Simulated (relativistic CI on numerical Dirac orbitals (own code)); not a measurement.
These numbers are calculated, not measured: Dirac-Coulomb-Breit CI, KLI orbitals optimised for each configuration, model QED (radiative potential, 1s self-energy scaled to tabulated hydrogen-like ionisation energies up to Z = 110 and extrapolated), unscaled Slater integrals (own radial code, finite nucleus).

The strongest absorption lines from the ground level of an ion, among the configurations computed and to levels below about 48800 eV (vacuum wavelength in Å, gf): 0.2587 (0.18), 0.3096 (0.048), 0.3138 (0.64), 0.3467 (0.27), 0.3728 (0.42), 0.4902 (2.1), 0.5061 (0.19), 0.6294 (0.33).

(1) Which ion is it?
A. Mt⁹⁹⁺
B. Og¹¹⁰⁺
C. Og¹⁰⁶⁺
D. Og¹⁰⁸⁺

Answers

(1) D. Og¹⁰⁸⁺ has 10 electrons and the ground level 2s²2p⁶ ¹S0; the strongest line goes to 2s²2p⁵3d ¹P°1. The pattern of lines fixes the number of electrons, and along that sequence the line energies rise steadily with the charge (about as its square where n changes within one kind of shell, about linearly where n is kept but much faster in heavy ions where fine structure, which grows about as Z⁴, sets the gap, and irregularly where shells cross), which fixes Z. Configurations outside the model, such as inner-shell arrays, can give stronger lines. At this charge energies of transitions that change n are usually good to better than 1 %, and those within a shell (Δn = 0) to a few per cent.

LS names give the leading component of a level, which can be under half, so a name can repeat, a term be missing and a line seem to break the LS rules.

Cost: the calculation behind this needed 1.8 s of wall time on one thread (processor not recorded).
